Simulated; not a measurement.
Consider the formal loss of a carbene: `FC[CH2][ZnH]` → `[CH]F` + `[CH3][ZnH]`.

Calculated with an electronic-structure code (gas phase, PBE0-D4/def2-TZVP geometries, no zero-point term in ΔE). CCSD(T)/CBS is the MP2 limit (def2-TZVPP, def2-QZVPP) plus CCSD(T) − MP2 in def2-TZVPP, frozen cores. This one scheme is used for every species. Functionals use def2-TZVPP. Scalar relativity is left out up to krypton. One conformer a species, not always the lowest.

```
             level  ΔE (kJ/mol)
       LDA (SPW92)        436.7
          BHLYP-D4        374.9
              BLYP        342.4
            r2SCAN        389.4
         CAM-B3LYP        372.3
     CCSD/def2-SVP        371.6
SCS-MP2/def2-TZVPP        373.4
    CCSD/CBS(def2)        367.7
```

Problem. What does CCSD(T)/CBS give? (An estimate is asked.)

Solution. Computed: +370.5 kJ/mol. The listed levels differ from it by 66.2, 4.4, -28.1, 18.9, 1.8, 1.1, 2.9, -2.8 kJ/mol.

Largest T1 diagnostic among the species: 0.018.

From PBE to PBE0 (25 % exact exchange), in def2-TZVPP and without D4, ΔE moves by +9.3 kJ/mol. Leaving LDA and LC-ωPBE aside and taking each functional with its dispersion term where it has one, the values, not all of them listed here, spread over 39.7 kJ/mol, from BLYP-D4 to r2SCAN0-D4. LDA lies +58.2 kJ/mol from PBE without D4.

CCSD(T)/CBS has its own doubt, a few kJ/mol, so smaller differences from it don't rank the levels.

Wall times of runs on species here (3 to 9 atoms): CCSD(T)/def2-SVP single point, 0.46 s on 2 threads; LC-wPBE/def2-TZVPP single point (3 runs), 0.9 to 2 s each on 2 to 4 threads; CCSD(T)/def2-TZVPP single point, 1.8 s on 2 threads; PBE0-D4/def2-TZVP vibrational analysis (3 runs), 5.5 to 98 s each on 2 to 4 threads. The processor was Arm Neoverse V2 (where recorded). Some hosts were shared, and the program was a development build.
